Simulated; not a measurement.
Calculated with an electronic-structure code (gas phase, PBE0-D4/def2-TZVP geometries, no zero-point term in ΔE). CBS: MP2 limit from def2 TZ/QZ plus the TZ coupled-cluster correction, frozen cores. This one scheme is used for every species. DFT in def2-TZVPP. Each species was taken in one conformer, which may not be the lowest. Close contacts that the SMILES don't draw, and that count in the energies: Cl···Al 2.53 Å in `[AlH2][SiH2][SiH2]Cl`.

`C[SiH2][SiH2]Cl` + `CC[NH][AlH2]` → `[AlH2][SiH2][SiH2]Cl` + `CCNC`  (formal exchange of groups at the Si–C bond)

`C[SiH2][SiH2]Cl`:

```xyz
11

C    -0.853    0.822    1.247
Si    0.650    0.631    0.145
Si    0.439   -1.275   -1.195
Cl   -1.369   -1.153   -2.198
H    -0.947   -0.026    1.928
H    -1.761    0.876    0.643
H    -0.781    1.734    1.843
H     1.896    0.501    0.953
H     0.804    1.809   -0.753
H     1.511   -1.393   -2.217
H     0.411   -2.528   -0.396
```

`CC[NH][AlH2]`:

```xyz
12

C     1.294    0.634    0.942
C     0.422   -0.518    0.472
N    -0.204   -0.274   -0.812
Al   -1.926   -0.150   -1.191
H     1.754    0.411    1.908
H     0.704    1.548    1.042
H     2.098    0.831    0.226
H     1.025   -1.436    0.440
H    -0.368   -0.701    1.208
H     0.482   -0.144   -1.543
H    -2.329    0.142   -2.695
H    -2.952   -0.343    0.001
```

`[AlH2][SiH2][SiH2]Cl`:

```xyz
10

Al   -0.941   -1.472    0.576
Si    1.189   -0.212    0.577
Si    0.133    1.356   -0.794
Cl   -1.756    0.331   -1.003
H    -1.049   -2.747   -0.361
H    -1.916   -1.238    1.806
H     2.373   -0.730   -0.165
H     1.667    0.497    1.796
H    -0.263    2.670   -0.230
H     0.563    1.546   -2.202
```

`CCNC`:

Z-matrix (Å, degrees):
```
C
C 1 1.514
H 1 1.092 2 110.6
H 1 1.092 2 111.0 3 120.6
H 1 1.094 2 111.0 3 -119.8
N 2 1.447 1 111.2 3 57.6
H 2 1.096 1 109.7 3 -61.5
H 2 1.106 1 109.7 3 -177.6
C 6 1.445 2 113.2 1 177.3
H 6 1.013 2 109.3 1 54.5
H 9 1.104 6 114.0 2 -54.9
H 9 1.094 6 109.5 2 65.4
H 9 1.092 6 109.9 2 -176.7
```

CCSD(T)/CBS gives +31.7 kcal/mol.

(1) Another level gave +33.5 kcal/mol. Which?
A. LDA (SPW92)/def2-TZVPP
B. BLYP/def2-TZVPP
C. PBE-D4/def2-TZVPP
D. PBE-QIDH/def2-TZVPP

Largest T1 diagnostic among the species: 0.012.

Results:

(1) B. BLYP 33.5, PBE-QIDH 29.9, PBE-D4 26.7, LDA (SPW92) 24.6 kcal/mol.

In def2-TZVPP, CCSD(T) changes the Hartree–Fock value by −4.9 kcal/mol (the triples alone add −0.9 kcal/mol) and MP2 changes it by −2.4 kcal/mol. The D4 term adds −0.9 kcal/mol with B3LYP and −0.4 kcal/mol with PBE0; it sums over pairs of atoms, weighted by their polarisabilities, and B3LYP, whose exchange is more repulsive, gets the larger term.

B3LYP here is the variant with VWN-RPA as its local correlation; programs differ in this.

CCSD(T)/CBS has its own doubt, a few kJ/mol and more with outer-core shells, so smaller differences from it don't rank the levels.

Wall times of runs on species here (10 to 13 atoms): PBE-D4/def2-TZVPP single point (4 runs), 2.2 to 6.5 s each on 2 to 4 threads; PBE0-D4/def2-TZVPP single point (4 runs), 2.3 to 8.5 s each on 2 to 4 threads; PBE0-D4/def2-TZVP relaxation (4 runs), 15 to 72 s each on 2 to 4 threads; PBE0-D4/def2-TZVP vibrational analysis (4 runs), 2 to 7.8 min each on 2 to 4 threads; CCSD(T)/def2-TZVPP single point (4 runs), 9.5 s to 10 min each on 2 to 4 threads, plus one NVIDIA H100 GPU for one of the runs. They ran on Arm Neoverse V1 or Arm Neoverse V2 (where recorded). Some hosts and some GPUs were shared, so the times are rough. The program was a development build.
